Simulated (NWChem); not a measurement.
```json
[
 {"": "A", "SMILES": "[S]=[Mo]([SH])([OH])=[NH]", "formula": "MoNH3S2O", "geometry optimised at": "PBE0/def2-SVP"},
 {"": "B", "SMILES": "C#C[SiH2]CF", "formula": "C3H5FSi", "geometry optimised at": "PBE0/def2-SVP"},
 {"": "C", "SMILES": "[W](=[NH])([N](C)C)([F])=[S]", "formula": "C2H7FN2SW", "geometry optimised at": "PBE0/def2-SVP"},
 {"": "D", "SMILES": "C(C)(=C=C)F", "formula": "C4H5F", "geometry optimised at": "PBE0/def2-SVP"}
]
```

Question: Rank by dipole moment, lowest first, as NWChem gives it at Hartree-Fock/def2-SVPD; def2 core potentials past Kr. Flexible species stand in one conformer each, which need not be the lowest.

Answer: B (1.68 D), D (1.93 D), A (2.53 D), C (4.23 D)
